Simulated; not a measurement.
Reactions of CH$_{3}$ClOSi, SMILES `O=C[SiH2]Cl`.

Computed with an electronic-structure code on PBE0-D4/def2-TZVP structures; ΔE is electronic, products minus reactants. CCSD(T)/CBS is the MP2 limit (def2-TZVPP, def2-QZVPP) plus CCSD(T) − MP2 in def2-TZVPP, frozen cores. This one scheme is used for every species. One conformer a species, not always the lowest.

Q: Order these by ΔE at CCSD(T)/CBS, lowest first. (An estimate is asked.)
A. `O=C[SiH2]Cl` + `C[SiH2]O` → `C[SiH2]O[SiH2]Cl` + `C=O`
B. `O=C[SiH2]Cl` + `BO` → `O=C[SiH2]BO` + HCl
C. `O=C[SiH2]Cl` + `[CH3][AlH][SiH3]` → `C[SiH2]C=O` + `[SiH3][AlH][Cl]`
D. `O=C[SiH2]Cl` + `CO[SiH2]C[SiH3]` → `CO[SiH2][SiH2]Cl` + `O=CC[SiH3]`

A: A (-144.6 kJ/mol), C (-81.0 kJ/mol), D (+11.1 kJ/mol), B (+94.2 kJ/mol).

Largest T1 diagnostic: 0.017, for `O=C[SiH2]BO`.

Wall times of runs on species here: PBE0-D4/def2-TZVP vibrational analysis (11 runs), 1.5 s to 5.6 min each. They ran on 2 to 4 threads of various Arm Neoverse processors (where recorded). Some shared hosts; development build.
